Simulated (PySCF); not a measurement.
This PySCF input asks for the NMR shieldings of `[C]1(=C)[GeH2][CH2][C@H](B)/C1=C\C#C`, C₈H₁₁BGe; the geometry comes from GFN2-xTB.

```python
import basis_set_exchange as bse
import numpy as np
from pyscf import gto, dft
from pyscf.prop import nmr

atoms = """
B     1.905935   -0.706388    0.750998
C     0.479289   -0.802923    0.002504
C    -0.533746   -1.603700    0.839855
Ge   -2.275208   -1.105270    0.050883
C    -1.531306    0.610401   -0.553865
C    -2.188833    1.655638   -1.054886
C    -0.093014    0.553452   -0.334847
C     0.774549    1.575769   -0.440166
C     2.121275    1.292984   -0.172331
C     3.275665    0.983051    0.035411
H     1.881075   -0.381383    1.880536
H     2.738199   -1.464116    0.416600
H     0.577730   -1.320054   -0.963961
H    -0.294130   -2.664661    0.825112
H    -0.495229   -1.277784    1.880531
H    -3.460946   -0.960775    0.969267
H    -2.735773   -1.967421   -1.097479
H    -1.697802    2.569618   -1.355570
H    -3.258208    1.627519   -1.186956
H     0.505386    2.585236   -0.710745
H     4.296170    0.817749    0.218639
"""
names = dict.fromkeys(["B", "C", "Ge", "H"], "pcSseg-1")
basis = {el: gto.basis.parse(bse.get_basis(n, elements=[el], fmt="nwchem")) for el, n in names.items()}
mol = gto.M(atom=atoms, basis=basis, charge=0, verbose=0)
mf = dft.RKS(mol, xc="PBE0")
mf.grids.level = 2
mf.grids.alignment = dft.numint.BLKSIZE   # the property module wants whole blocks of grid points
mf.conv_tol = 1e-9
mf.kernel()

calc = nmr.RKS(mf)   # GIAO
C = mf.mo_coeff
Co = C[:, mf.mo_occ > 0]
resp = mf.gen_response(singlet=True, hermi=2)
def vind(x):   # induced exchange potential for any number of trial vectors
    d = np.einsum("pi,xij,qj->xpq", C, 2 * x.reshape(-1, C.shape[1], Co.shape[1]), Co, optimize=True)
    return np.einsum("xpq,pi,qj->xij", resp(d - d.transpose(0, 2, 1)), C, Co, optimize=True).ravel()
mo1, _ = nmr.rhf.solve_mo1(calc, with_cphf=vind)
sigma = calc.kernel(mo1)
for i, s in enumerate(sigma):   # ppm
    print("%2d %-2s %9.2f" % (i, mol.atom_pure_symbol(i), np.trace(s) / 3))
```

Question: What are the results?

Answer: 
```
 0 B      79.63
 1 C     143.01
 2 C     172.22
 3 Ge   1439.85
 4 C      34.09
 5 C      52.60
 6 C      -5.84
 7 C      89.57
 8 C      88.69
 9 C      99.32
10 H      27.52
11 H      26.78
12 H      28.88
13 H      30.50
14 H      30.67
15 H      26.98
16 H      27.08
17 H      24.87
18 H      25.58
19 H      26.11
20 H      28.43
```

These numbers come from an equivalent density-fitted implementation of the same equations, which agrees with the script to about 0.01 ppm for H and up to a few tenths of a ppm for heavy atoms, so last digits may differ.

Relativistic effects, spin–orbit coupling among them, are left out; they matter for Ge and for the light atoms bonded to it.

Size and cost of the density-fitted run: 249 basis functions, 2.7 min wall time on 1 thread of an Arm Neoverse N1, shared host; peak memory 1.1 GiB.
